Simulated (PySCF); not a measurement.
Method: PySCF 2.14.0 with PBE-D3(BJ)/def2-TZVP // B3LYP-D3(BJ)/def2-TZVP. Gas-phase values, no solvent. Excitations are Tamm–Dancoff values on a coarser integration grid. The basis has no diffuse functions, so Rydberg states are missing or too high.

Reference species (SMILES): `[SiH3]C#CN` (neutral, multiplicity 1).

```yaml
HOMO: -5.43 eV
LUMO: -0.71 eV
dipole_moment: 3.00 D
S1–T1 gap (TDA): 0.31 eV
```

Changed species: `[SiH](C)=C=N`.

Q: Give the shifts of the HOMO, LUMO, dipole moment and S1–T1 gap (TDA).

A: the HOMO rises by 0.66 eV, to -4.77 eV; the LUMO falls by 1.57 eV, to -2.28 eV; the dipole moment falls by 1.03 D, to 1.97 D; the S1–T1 gap (TDA) rises by 0.80 eV, to 1.11 eV.
